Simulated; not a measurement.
Species: Am3+. Configuration: [Rn] 5f6 (the NIST ground configuration).

Calculated with a radial shooting solver on a logarithmic mesh with Libxc functionals: Dirac Kohn-Sham, PBE, spin-unpolarised, spherical densities, point nucleus; open shells are shared between the two j in proportion to 2j + 1.

Energy parts (eV):
part                       energy
total                  -830475.74
kinetic                1038893.14
electron-nucleus      -2161282.79
Hartree                 305729.27
exchange-correlation    -13815.37

Orbitals (lengths in bohr, moments of r in powers of bohr; r(max) is where P^2 peaks):
[
 {"orbital": "1s1/2", "occ.": "2", "eigenvalue (eV)": "-125364.7", "r(max)": "0.007638"},
 {"orbital": "2s1/2", "occ.": "2", "eigenvalue (eV)": "-23721.98", "r(max)": "0.04615"},
 {"orbital": "2p1/2", "occ.": "2", "eigenvalue (eV)": "-22889.43", "r(max)": "0.03265"},
 {"orbital": "2p3/2", "occ.": "4", "eigenvalue (eV)": "-18390.42", "r(max)": "0.04199"},
 {"orbital": "3s1/2", "occ.": "2", "eigenvalue (eV)": "-6069.460", "r(max)": "0.1305"},
 {"orbital": "3p1/2", "occ.": "2", "eigenvalue (eV)": "-5692.773", "r(max)": "0.1206"},
 {"orbital": "3p3/2", "occ.": "4", "eigenvalue (eV)": "-4647.228", "r(max)": "0.1391"},
 {"orbital": "3d3/2", "occ.": "4", "eigenvalue (eV)": "-4061.958", "r(max)": "0.1067"},
 {"orbital": "3d5/2", "occ.": "6", "eigenvalue (eV)": "-3853.965", "r(max)": "0.1115"},
 {"orbital": "4s1/2", "occ.": "2", "eigenvalue (eV)": "-1595.322", "r(max)": "0.2900"},
 {"orbital": "4p1/2", "occ.": "2", "eigenvalue (eV)": "-1424.320", "r(max)": "0.2858"},
 {"orbital": "4p3/2", "occ.": "4", "eigenvalue (eV)": "-1147.304", "r(max)": "0.3212"},
 {"orbital": "4d3/2", "occ.": "4", "eigenvalue (eV)": "-878.4975", "r(max)": "0.3084"},
 {"orbital": "4d5/2", "occ.": "6", "eigenvalue (eV)": "-828.1535", "r(max)": "0.3185"},
 {"orbital": "4f5/2", "occ.": "6", "eigenvalue (eV)": "-474.3774", "r(max)": "0.2688"},
 {"orbital": "4f7/2", "occ.": "8", "eigenvalue (eV)": "-460.8955", "r(max)": "0.2732"},
 {"orbital": "5s1/2", "occ.": "2", "eigenvalue (eV)": "-379.7043", "r(max)": "0.5975"},
 {"orbital": "5p1/2", "occ.": "2", "eigenvalue (eV)": "-311.8009", "r(max)": "0.6130"},
 {"orbital": "5p3/2", "occ.": "4", "eigenvalue (eV)": "-243.6455", "r(max)": "0.6853"},
 {"orbital": "5d3/2", "occ.": "4", "eigenvalue (eV)": "-144.7347", "r(max)": "0.7341"},
 {"orbital": "5d5/2", "occ.": "6", "eigenvalue (eV)": "-134.5676", "r(max)": "0.7573"},
 {"orbital": "5f5/2", "occ.": "2.57143", "eigenvalue (eV)": "-30.0282", "r(max)": "0.9392"},
 {"orbital": "5f7/2", "occ.": "3.42857", "eigenvalue (eV)": "-28.7512", "r(max)": "0.9577"},
 {"orbital": "6s1/2", "occ.": "2", "eigenvalue (eV)": "-77.3573", "r(max)": "1.261"},
 {"orbital": "6p1/2", "occ.": "2", "eigenvalue (eV)": "-57.2734", "r(max)": "1.370"},
 {"orbital": "6p3/2", "occ.": "4", "eigenvalue (eV)": "-45.8746", "r(max)": "1.563"},
 {"orbital": "6d3/2", "occ.": "0", "eigenvalue (eV)": "-23.4712", "r(max)": "2.034"},
 {"orbital": "6d5/2", "occ.": "0", "eigenvalue (eV)": "-22.5227", "r(max)": "2.115"},
 {"orbital": "7s1/2", "occ.": "0", "eigenvalue (eV)": "-22.8972", "r(max)": "2.911"}
]

The highest occupied level is 5f7/2 at -28.751 eV. Summed over all electrons, <r^2> = 50.83 bohr^2, which gives a Langevin (diamagnetic) susceptibility term of -40.3 x 10^-6 cm^3/mol. The density falls to 0.001 e/bohr^3 at r = 3.50 bohr. For comparison, the ionisation energy in NIST's Atomic Spectra Database is 36.8 eV (semi-empirical). In exact Kohn-Sham theory the highest level is minus the ionisation energy, but local and semilocal functionals leave it too shallow, through self-interaction and a potential that decays too fast; potentials with the right tail come closer.

Beside tabulated values, note that spin-unpolarised runs miss the spin-polarisation part of the exchange energy of open shells.

Timing: the calculation behind this took 0.31 s (wall time) on one thread (processor not recorded).
